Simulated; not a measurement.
The structure below was handed to an optimiser as a first guess. MoH5, start shape: square pyramidal.

```xyz
6

Mo     0.0000     0.0000    -0.0526
H      0.0000     0.0000     1.8209
H      1.8326     0.0000    -0.4421
H      0.0000     1.8326    -0.4421
H     -1.8326     0.0000    -0.4421
H      0.0000    -1.8326    -0.4421
```
Charge 0, spin multiplicity 2.

Task: What does the optimisation end at, by CCSD(T)/def2-TZVP with def2 ECPs, unrestricted, no frozen orbitals?

Result: After 7 energy evaluations the energy has fallen by 58.6 kcal/mol and the intended bonds are there, in a shape that is five-coordinate with largest angles of 120° and 120°. The end point (C4v): saddle of order 2, 228i, 228i cm⁻¹. The lowest imaginary mode moves mainly H3, H5. The symmetry of the start probably held the run here.
Pushed off the saddle, the structure relaxes by a further 1.29 kcal/mol and now the bonds are those of the previous point, in a shape that is five-coordinate with largest angles of 121° and 121° (now against before: sorted bond angles differing by up to 30°). The end point (C2v): not tested (no Hessian).

Final distances Mo1–H2 1.699 Å, Mo1–H3 1.666 Å, Mo1–H4 1.646 Å, Mo1–H5 1.666 Å, Mo1–H6 1.699 Å; angles at Mo1 60, 60, 105, 105, 105, 105, 118, 119, 121, 121°.

Frozen orbitals beyond the core potentials: 0. Spin–orbit coupling is left out, which matters for heavy atoms. The multiplicity was held at 2; other spin states were not compared, and one may lie lower. At the first point: <S²> of the reference determinant is 0.86 against 0.75 for a pure state. At the end point: <S²> of the reference determinant is 0.85 against 0.75 for a pure state. Bonds are judged by distance (1.2 times the sum of covalent radii, 1.32 for bridging hydrogen, 1.5 where pieces are held stiffly; atoms across a flat four-ring of two O, N, S or halogen bridges, and doubly bridged s-block atoms, are not joined).
